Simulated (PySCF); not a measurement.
Species: C7H12GaN.
Geometry (PBE0-D3(BJ)/def2-SVP, Å), atoms numbered from 1 in this order:
```
atom  x, y, z in Å
C1    -3.1669   -0.7483    0.2997
C2    -2.4540    0.5650   -0.0180
C3    -0.9611    0.4136    0.0073
C4    -0.2478    0.0272   -1.1326
C5     1.1257   -0.1547   -1.0559
N6     1.8061    0.0286    0.0791
Ga7    3.9101   -0.2151    0.1236
C8     1.1441    0.3960    1.1802
C9    -0.2287    0.5976    1.1848
H10   -2.8987   -1.5312   -0.4258
H11   -4.2586   -0.6175    0.2713
H12   -2.8937   -1.1161    1.3004
H13   -2.7654    0.9265   -1.0107
H14   -2.7530    1.3362    0.7093
H15   -0.7602   -0.1320   -2.0840
H16    1.7154   -0.4614   -1.9242
H17    4.0425   -1.3016   -1.0238
H18    4.0594   -0.6806    1.6322
H19    4.3756    1.2592   -0.2239
H20    1.7482    0.5250    2.0824
H21   -0.7258    0.8996    2.1093
```

Computed with PySCF at PBE0/pcSseg-1, non-relativistic, on one gas-phase PBE0-D3(BJ)/def2-SVP geometry that isn't relaxed in the solvent. The solvent is an IEF-PCM continuum (Bondi radii, 1.10 Å for H, scaled by 1.2). Specific hydrogen bonds and non-electrostatic terms are outside this model. Spin–orbit coupling is left out although an atom past zinc is present.

```tsv
run	E − E(gas) (kcal/mol)	HOMO (eV)	HOMO–LUMO gap (eV)	dipole (D)
gas	0.00	-7.14	5.32	7.75
P	-7.58	-7.72	6.24	9.20
Q	-8.92	-7.82	6.38	9.45
```

Problem. The runs were made in methanol and tetrahydrofuran. Which run belongs to which solvent?

Solution. P = tetrahydrofuran, Q = methanol. The dielectric constants are 7.426 (tetrahydrofuran), 32.61 (methanol), and the energy falls further as ε rises. In this model the ground state sees the solvent through ε alone.

Problem. How constant is the ratio of the lowering to (ε − 1)/(2ε + 1)?

Solution. 
```csv
solvent,(ε − 1)/(2ε + 1),E − E(gas) (kcal/mol),ratio (kcal/mol),polarisation term (kcal/mol)
tetrahydrofuran,0.405,-7.58,-18.7,-8.67
methanol,0.477,-8.92,-18.7,-10.44
```

The ratio changes by 0.0 % in size from tetrahydrofuran to methanol. The polarisation term is half the interaction of the solute with the induced surface charges.

Timing: 3 timed runs behind this (PBE0/pcSseg-1 NMR shielding; inputs of 21 atoms) took 41 to 44 s of wall time each, on one thread of Arm Neoverse V2. The hosts were shared with other jobs.
